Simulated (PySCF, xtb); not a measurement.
Ga(Cl)(Me)(OH) (CH4ClGaO), SMILES [CH3][Ga]([OH])[Cl].

GFN2-xTB run with xtb at its own geometry gives an orbital gap of 4.55 eV and a dipole moment of 1.77 D.

Geometry: TPSSh-D3(BJ)/def2-SVP. The structure was generated by enumeration; whether it is a known compound was not checked. One conformer was computed; it need not be the lowest.

Task: What does r2SCAN/def2-TZVP in PySCF give? (The exact figures need the calculation; the answer reports its results.)

Result: gap 6.44 eV (levels -7.57 and -1.13 eV), dipole 1.40 D.
